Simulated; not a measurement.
C2H7NOSi can be A, `NC1CO[SiH2]1`, or B, `CN1C[SiH]1O`.

Computed with an electronic-structure code on PBE0-D4/def2-TZVP structures; ΔE is electronic, products minus reactants. CCSD(T)/CBS adds triple-zeta CCSD(T) − MP2 to the extrapolated MP2 energy (def2 sets, frozen cores). DFT in def2-TZVPP. B3LYP here is the variant with VWN-RPA as its local correlation; programs differ in this. One conformer a species, not always the lowest.

Problem. Which isomer does CCSD(T)/CBS put lower? Give the gap. (Best estimate.)

Solution. The calculation gave: B, by 10.8 kcal/mol.

Problem. Give E(B) − E(A) in kcal/mol with CCSD/def2-TZVPP, HF/def2-TZVPP, B2PLYP, r2SCAN-D4, PBE-D4, PBE0-D4, B3LYP-D4. (Estimate.)

Solution. Computed: CCSD/def2-TZVPP -10.1, HF/def2-TZVPP -9.3, B2PLYP -11.8, r2SCAN-D4 -12.1, PBE-D4 -10.8, PBE0-D4 -10.1, B3LYP-D4 -11.3. None reverses the order clearly.

Problem. Does the order hold for the free energy at 298.15 K (harmonic terms from PBE0-D4)? (An estimate is asked.)

Solution. The program gave: Yes: G(B) − G(A) = -11.6 kcal/mol, for one conformer each.

Largest T1 diagnostic: 0.012.

Leaving LDA and LC-ωPBE aside and taking each functional with its dispersion term where it has one, the values, not all of them listed here, spread over 2.9 kcal/mol, from B97M-V to ωB97X-V. From PBE to PBE0 (25 % exact exchange), in def2-TZVPP and without D4, E(B) − E(A) moves by +0.7 kcal/mol.

Wall times of runs on species here (12 atoms): PBE-D4/def2-TZVPP single point (2 runs), 1.4 s each; r2SCAN-D4/def2-TZVPP single point (2 runs), 2.1 s each; wB97X-V/def2-TZVPP single point (2 runs), 3.5 to 3.6 s each; PBE0-D4/def2-TZVP vibrational analysis (2 runs), 85 to 91 s each. They ran on 4 threads of Intel Xeon 6985P-C. The hosts were shared, so the times are rough. The program was a development build.
